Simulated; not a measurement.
The numbers below are computed, except where a source is named.
Question: Rg I, configuration [Hg] 5f14 6p5 6d10 7s2 (a chosen configuration; the ground configuration is not known). Code: a radial shooting solver on a logarithmic mesh with Libxc functionals. Model: scalar-relativistic Kohn-Sham, PBEsol, spin-polarised, spherical densities, finite nucleus; open shells are filled with parallel spins first (spin-orbit coupling, left out, can overturn this in heavy ions); Fermi nuclear charge, rms radius 6.05 fm (estimated from 0.836 A^(1/3) + 0.57 fm). Some entries of the table are withheld. Estimate them.

orbital,occ.,eigenvalue (hartree),r(max) (bohr),<r^2> (bohr^2)
1s up,1,-6887.815,0.005405,0.0001453
1s down,1,-6887.812,0.005405,0.0001453
2s up,1,-1395.736,0.03493,0.002115
2s down,1,-1395.734,0.03493,0.002115
2p up,3,-1055.936,0.03225,0.002181
2p down,3,-1055.934,0.03225,0.002181
3s up,1,-372.9679,0.1010,0.01375
3s down,1,-372.9660,0.1010,0.01375
3p up,3,-282.1905,0.1093,0.01640
3p down,3,-282.1885,0.1093,0.01640
3d up,5,-225.9093,0.09050,0.01400
3d down,5,-225.9073,0.09050,0.01400
4s up,1,-105.8093,0.2239,0.06147
4s down,1,-105.8064,0.2239,0.06147
4p up,3,-76.42410,0.2499,0.07748
4p down,3,-76.42115,0.2499,0.07748
4d up,5,-55.00993,0.2527,0.08359
4d down,5,-55.00680,0.2527,0.08359
4f up,7,-34.96743,0.2130,0.07578
4f down,7,-34.96445,0.2130,0.07578
5s up,1,-27.08764,0.4466,0.2379
5s down,1,-27.08182,0.4467,0.2379
5p up,3,-17.32986,0.5108,0.3188
5p down,3,-17.32442,0.5109,0.3187
5d up,5,-9.57433,0.5625,0.4112
5d down,5,-9.56728,0.5625,0.4108
6s up,1,-4.77673,0.8900,1.001
6s down,1,-4.75085,0.8892,1.0000
5f up,7,(1),0.6258,0.6179
5f down,7,(2),0.6254,0.6160
6p up,3,-2.18887,1.081,1.581
6p down,2,-2.15995,1.080,1.587
7s up,1,-0.33659,(3),7.044
7s down,1,-0.33372,(4),7.115
6d up,5,-0.30571,1.417,3.678
6d down,5,-0.28921,1.424,3.778

Answer: 
(1) 5f up eigenvalue (hartree): -2.47431
(2) 5f down eigenvalue (hartree): -2.46148
(3) 7s up r(max) (bohr): 2.108
(4) 7s down r(max) (bohr): 2.117

Run time: the run behind this needed 0.48 s on one thread of Arm Neoverse N1. The host was shared, so the time is rough.
